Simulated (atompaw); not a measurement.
## Pseudopotential generation for O (Z = 8): PAW (atompaw), PBE, scalar-relativistic.

- Element: O (Z = 8)
- Generator: atompaw 4.2.0.5
- Type: PAW
- Functional: PBE
- Relativity: scalar-relativistic
- Frozen core: [He]
- Valence charge: 6
- Reference configuration: 2s2 2p3 (charge +1)
- Partial waves: 2s (bound): rc 1.00 bohr; 2s channel at 1.3 Ry: rc 1.00 bohr; 2p (bound): rc 1.00 bohr; 2p channel at -0.8 Ry: rc 1.00 bohr; 3d channel at 0.1 Ry: rc 0.85 bohr; 3d channel at 2.55 Ry: rc 1.00 bohr
- Local potential: troulliermartins scheme with l = 3 at 0 Ry, radius 0.75 bohr
- Core correction: smooth core density matched at 0.75 bohr
- Augmentation charge: sinc compensation charge, radius 0.85 bohr; PAW radius 1.00 bohr; waves and projectors: custom polynom2 7 10 vanderbiltortho

(1) Does this generation succeed?

## Answers

(1) No. atompaw 4.2.0.5 stopped with "atompaw: The overlap operator has at least one negative eigenvalue!": the overlap operator built from these waves and projectors is not positive definite.

Timing: the atompaw run behind this lasted 0.31 s of wall time on one thread (processor not recorded).
